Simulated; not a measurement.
Results of a calculation; reference values are marked as such.
All-electron atom: Sg in [Rn] 5f13 6d5 7s2 (not the ground configuration). Level of theory: Dirac Kohn-Sham, PBE, spin-unpolarised, spherical densities, finite nucleus; open shells are shared between the two j in proportion to 2j + 1; Fermi nuclear charge, rms radius 5.97 fm (estimated from 0.836 A^(1/3) + 0.57 fm) (a radial shooting solver on a logarithmic mesh with Libxc functionals).

X-ray form factor f0, the Fourier transform of the density (f0(0) = 106):

sin(theta)/lambda (1/angstrom),f0 (electrons)
0.05,104.482
0.1,100.614
0.15,95.684
0.2,90.567
0.25,85.607
0.3,80.890
0.4,72.271
0.5,64.823
0.6,58.542
0.8,48.872
1,41.917
1.25,35.512
1.5,30.510
2,22.693

Cost: the calculation behind this needed 0.28 s of wall time on one thread (processor not recorded).
